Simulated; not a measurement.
Reaction (redistribution): `C#[C][AlH][CH2]C` + `[NH2][Al]([Cl])[Cl]` → `C#[C][AlH][NH2]` + `C[CH2][Al]([Cl])[Cl]`

Program: an electronic-structure code. Geometries: PBE0-D4/def2-TZVP. ΔE: electronic, gas phase. CCSD(T)/CBS is the MP2 limit (def2-TZVPP, def2-QZVPP) plus CCSD(T) − MP2 in def2-TZVPP, frozen cores. DFT in def2-TZVPP. One conformer a species, not always the lowest.

```
               species  r2SCAN-D4 energy (Eh)
    `C#[C][AlH][CH2]C`             -398.94388
 `[NH2][Al]([Cl])[Cl]`            -1218.92349
     `C#[C][AlH][NH2]`             -375.73539
`C[CH2][Al]([Cl])[Cl]`            -1242.13736
```

(1) Work out ΔE.

Largest T1 diagnostic among the species: 0.013.

Answers

(1) ΔE = (-375.73539) + (-1242.13736) − (-398.94388) − (-1218.92349) = -0.00538 Eh = -0.15 eV. CCSD(T)/CBS gives -0.14 eV.

In def2-TZVPP, CCSD(T) changes the Hartree–Fock value by −0.04 eV (the triples alone add −0.01 eV) and MP2 changes it by −0.04 eV.

Wall-clock times of runs on species here: PBE0-D4/def2-TZVP vibrational analysis (3 runs), 55 s to 3.2 min each. They ran on 2 to 4 threads of Arm Neoverse V1 or Intel Xeon Platinum 8259CL (where recorded). Some shared hosts; development build.
